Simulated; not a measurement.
Input (PBE0/STO-3G):

Input:
```yaml
crystal:
  periodic: [false, false, false]
  atoms:
    - {symbol: Ge, position_ang: [-0.00000000, -0.00000000, -1.54512964]}
    - {symbol: Te, position_ang: [0.00000000, 0.00000000, 0.95084901]}
basis:
  gaussian:
    orbitals: STO-3G
hamiltonian:
  xc: {name: PBE0}
total_charge: -1
magnetization: {spin_polarized: true, initial_magnetization: 1}
```

Output:

```
WARN dft: RAYON_NUM_THREADS=1 ignored (pool sized by the plan → 1); use --threads N
Functional definition: PBE0
integrals: 0.01 GiB planned
453 factors; integrals over basis functions are off by at most 2.0e-5 eV
mean field: 0.28 GiB planned
mean field evaluation 1: about -233969.3296 eV, gradient 6.8e1 eV
mean field evaluation 2: about -233995.2593 eV, gradient 4.3e1 eV
mean field evaluation 4: about -234062.1119 eV, gradient 8.4e0 eV
mean field evaluation 8: about -234063.2066 eV, gradient 4.4e0 eV
mean field evaluation 16: about -234063.4540 eV, gradient 4.0e-3 eV
mean field evaluation 32: about -234063.4188 eV, gradient 1.8e-1 eV
mean field -234063.45399556 eV, -8601.6732804293 hartree, gradient 4.3e-6 eV, S^2 0.851803; 3 other end points of the search recorded, 0 dependent functions left out
reference -234063.45400936 eV, -8601.6732809365 hartree; 43, 42 occupied and 2, 3 virtual orbitals, 453 factors
Total energy: -234063.45400936 eV, -8601.6732809365 hartree
```

The determinant is spin-contaminated: <S^2> is 0.85 against 0.75 for a pure state.
